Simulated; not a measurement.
SnHMe2(OSiMe3) (C₅H₁₆OSiSn): single points at one geometry.

```yaml
crystal:
  periodic: [false, false, false]
  atoms:
    - {symbol: Sn, position_ang: [1.072799, 1.554558, -0.176944]}
    - {symbol: H, position_ang: [1.158190, 1.654772, 1.561332]}
    - {symbol: C, position_ang: [3.017551, 1.392155, -1.107476]}
    - {symbol: H, position_ang: [3.573850, 0.549561, -0.655118]}
    - {symbol: H, position_ang: [3.593727, 2.328070, -0.971750]}
    - {symbol: H, position_ang: [2.881229, 1.197928, -2.188580]}
    - {symbol: C, position_ang: [-0.183598, 3.092054, -1.037331]}
    - {symbol: H, position_ang: [-1.179285, 3.066774, -0.555300]}
    - {symbol: H, position_ang: [-0.299346, 2.896724, -2.120670]}
    - {symbol: H, position_ang: [0.268666, 4.092329, -0.891110]}
    - {symbol: O, position_ang: [0.166505, -0.187307, -0.646607]}
    - {symbol: Si, position_ang: [-0.727000, -1.241099, 0.309183]}
    - {symbol: C, position_ang: [0.397817, -2.085529, 1.576263]}
    - {symbol: C, position_ang: [-1.484354, -2.527588, -0.843363]}
    - {symbol: C, position_ang: [-2.093966, -0.300219, 1.225189]}
    - {symbol: H, position_ang: [-0.162414, -2.819956, 2.192752]}
    - {symbol: H, position_ang: [0.850859, -1.344240, 2.267872]}
    - {symbol: H, position_ang: [1.223926, -2.627168, 1.070573]}
    - {symbol: H, position_ang: [-0.692491, -3.070166, -1.399619]}
    - {symbol: H, position_ang: [-2.082423, -3.274580, -0.280385]}
    - {symbol: H, position_ang: [-2.149256, -2.045533, -1.588986]}
    - {symbol: H, position_ang: [-1.667715, 0.462695, 1.910629]}
    - {symbol: H, position_ang: [-2.765565, 0.220110, 0.511078]}
    - {symbol: H, position_ang: [-2.717697, -0.984338, 1.838358]}
basis:
  gaussian: {orbitals: STO-3G}
hamiltonian: {xc: hf}
scf: {omitted_lower_state_checks: [starts]}
output: {orbitals: {seedname: orbitals}}
```

The file start.molden holds the orbitals of an earlier run on this structure, at another level or in another basis.

```sh
$ dft run in.yaml --threads 2 --pin off --events-out ev --progress --plain --max-ram 32768MiB --backend cuda --devices 0, --max-vram 18GiB
```

Shortened log:

```
Functional definition: HF
1114 factors; integrals over basis functions are off by at most 3.5e-5 eV
mean field evaluation 1: about -177393.8445 eV, gradient 2.8e1 eV
mean field evaluation 2: about -177394.0928 eV, gradient 2.7e1 eV
mean field evaluation 4: about -177397.1690 eV, gradient 2.4e0 eV
mean field evaluation 8: about -177397.1963 eV, gradient 6.7e-4 eV
mean field -177397.19631920 eV, -6519.2267205922 hartree, gradient 2.0e-5 eV, S^2 0.000000; 0 other end points of the search recorded, 0 dependent functions left out
reference -177397.19631920 eV, -6519.2267205922 hartree; 59, 59 occupied and 23, 23 virtual orbitals, 1114 factors
Total energy: -177397.19631920 eV, -6519.2267205922 hartree
Checks for a lower state left out: starts
```

Hardware: 2 threads of AMD EPYC 7R13 on a shared host and a share (18 GiB) of an NVIDIA H100 80GB HBM3. Wall time 2.3 s, peak host memory 0.76 GiB.

As the first input, with `gaussian: {orbitals: def2-TZVP, initial_orbitals: start.molden}`, `hamiltonian: {xc: pbe0, dispersion: d4}` (abridged; 3.4 s):

```
Functional definition: PBE0
mean field -21196.22527975 eV, -778.9469117133 hartree, gradient 1.5e-5 eV, S^2 0.000000
Total energy: -21196.75063697 eV, -778.9662182350 hartree
Checks for a lower state left out: starts
```

Geometry: PBE-D4/def2-SVP.

In the def2 sets Sn takes a core potential, while STO-3G treats all electrons; there is no spin–orbit coupling.
